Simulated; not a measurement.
Program: an electronic-structure code.

Input:

```yaml
crystal:
  periodic: [false, false, false]
  atoms:
    - { symbol: O, position_ang: [-1.291221, 0.67828, 0.585976] }
    - { symbol: Ge, position_ang: [0.283297, -0.093334, 0.453329] }
    - { symbol: F, position_ang: [0.214772, -1.620526, 1.274479] }
    - { symbol: S, position_ang: [0.781426, -0.669162, -1.62118] }
    - { symbol: H, position_ang: [-1.988309, 0.195233, 0.126252] }
    - { symbol: H, position_ang: [1.268019, 0.823977, 1.172908] }
    - { symbol: H, position_ang: [0.793415, 0.617532, -2.037465] }
basis:
  gaussian: { orbitals: def2-SVP }
hamiltonian:
  xc: pbe0
neb:
  order_check: false
  images: 7
  f_tol: 0.05
  max_iterations: 8
  final_atoms:
    - { symbol: H, position_ang: [1.27707228, 0.38879134, -2.46404816] }
    - { symbol: H, position_ang: [-1.18087943, -0.50861141, 0.94661758] }
    - { symbol: H, position_ang: [-1.52578316, 0.95583699, 1.25590823] }
    - { symbol: S, position_ang: [0.94797542, -0.71082849, -1.75010497] }
    - { symbol: F, position_ang: [0.79371595, -1.0066647, 1.23347142] }
    - { symbol: Ge, position_ang: [1.01682084, 0.44553485, 0.19911274] }
    - { symbol: O, position_ang: [-1.26752291, 0.36794142, 0.53334216] }
  initial_path: idpp
```

Command:

```bash
$ dft run input.yaml --threads 2 --pin off --max-ram 3072MiB --backend cpu --events-out ev --progress --plain --runs-dir out
```

Q: Does this input run?

A: The input was rejected before any iteration.

```
Error: 6 input errors — fix all and re-run
  1. invalid value for `neb.final_atoms`: atom 0 is H but atom 0 of crystal.atoms is O — the final endpoint must list the same atoms in the same order
  2. invalid value for `neb.final_atoms`: atom 1 is H but atom 1 of crystal.atoms is Ge — the final endpoint must list the same atoms in the same order
  3. invalid value for `neb.final_atoms`: atom 2 is H but atom 2 of crystal.atoms is F — the final endpoint must list the same atoms in the same order
  4. invalid value for `neb.final_atoms`: atom 4 is F but atom 4 of crystal.atoms is H — the final endpoint must list the same atoms in the same order
  5. invalid value for `neb.final_atoms`: atom 5 is Ge but atom 5 of crystal.atoms is H — the final endpoint must list the same atoms in the same order
  6. invalid value for `neb.final_atoms`: atom 6 is O but atom 6 of crystal.atoms is H — the final endpoint must list the same atoms in the same order
```

Time and hardware: the PBE0/def2-SVP path search behind this (7 atoms in its input) lasted 0.03 s of wall time on 2 threads of Arm Neoverse V2. The host was shared with other jobs. The program was a development build.
